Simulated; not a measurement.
Reaction (ligand exchange at the Si–C bond): `[SiH3][CH2][AlH][TeH]` + `NC(O)=S` → `OC(=S)N[SiH3]` + `[CH3][AlH][TeH]`

Calculated with an electronic-structure code (gas phase, PBE0-D4/def2-TZVP geometries, no zero-point term in ΔE). CCSD(T)/CBS is the MP2 limit (def2-TZVPP, def2-QZVPP) plus CCSD(T) − MP2 in def2-TZVPP, frozen cores. Functionals use def2-TZVPP. B3LYP here is the variant with VWN-RPA as its local correlation; programs differ in this. Elements past krypton have def2 core potentials. For Te outer-core shells are correlated without core-valence functions, which leaves a few kJ/mol of doubt a bond. Each species was taken in one conformer, which may not be the lowest.

```csv
level,ΔE (kJ/mol)
PBE-D4,-37.5
B3LYP-D4,-43.9
r2SCAN,-41.1
HF/def2-TZVPP,-47.0
MP2/def2-TZVPP,-46.1
SCS-MP2/def2-TZVPP,-47.4
MP2/def2-QZVPP,-45.9
SCS-MP2/def2-QZVPP,-47.1
```

Q: What does CCSD(T)/CBS give? (Best estimate.)

A: The calculation gave: -44.0 kJ/mol. The listed levels differ from it by 6.5, 0.1, 2.9, -3.0, -2.1, -3.4, -1.9, -3.1 kJ/mol.

Largest T1 diagnostic among the species: 0.016.

CCSD(T)/CBS has its own doubt, a few kJ/mol and more with outer-core shells, so smaller differences from it don't rank the levels.

Wall-clock times of runs on species here (7 to 11 atoms): PBE-D4/def2-TZVPP single point (4 runs), 2.3 to 3.1 s each; CCSD(T)/def2-TZVPP single point (4 runs), 47 s to 3.9 min each. They ran on 2 to 4 threads of Arm Neoverse V1 or Arm Neoverse V2. The hosts were shared with other jobs. The program was a development build.
